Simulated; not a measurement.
C2H7BOSi can be A, `CC1[SiH2]B1O`, or B, `C=C(O)B[SiH3]`.

Computed with an electronic-structure code on PBE0-D4/def2-TZVP structures; ΔE is electronic, products minus reactants. CCSD(T)/CBS adds triple-zeta CCSD(T) − MP2 to the extrapolated MP2 energy (def2 sets, frozen cores). DFT in def2-TZVPP. B3LYP here is the variant with VWN-RPA as its local correlation; programs differ in this. One conformer a species, not always the lowest.

(1) Which is lower in electronic energy at CCSD(T)/CBS, and by how much? (Best estimate.)

(2) Give E(B) − E(A) in kJ/mol with B3LYP-D4, MP2/def2-TZVPP, PBE0-D4, B2PLYP, r2SCAN-D4, PBE-D4, CCSD/def2-TZVPP. (An estimate is asked.)

Largest T1 diagnostic: 0.014.

Answers

(1) Computed: A, by 118.4 kJ/mol.

(2) The program gave: B3LYP-D4 107.1, MP2/def2-TZVPP 133.3, PBE0-D4 129.2, B2PLYP 114.5, r2SCAN-D4 124.4, PBE-D4 123.8, CCSD/def2-TZVPP 115.9. None reverses the order clearly.

In def2-TZVPP, CCSD(T) changes the Hartree–Fock value by +28.4 kJ/mol (the triples alone add +0.4 kJ/mol) and MP2 changes it by +45.4 kJ/mol. From PBE to PBE0 (25 % exact exchange), in def2-TZVPP and without D4, E(B) − E(A) moves by +5.4 kJ/mol.

Wall-clock times of runs on species here (12 atoms): PBE-D4/def2-TZVPP single point (2 runs), 2.1 to 2.8 s each; CCSD(T)/def2-TZVPP single point (2 runs), 2 to 2.4 min each. They ran on 4 threads of Arm Neoverse V1 or Arm Neoverse V2. The hosts were shared with other jobs. The program was a development build.
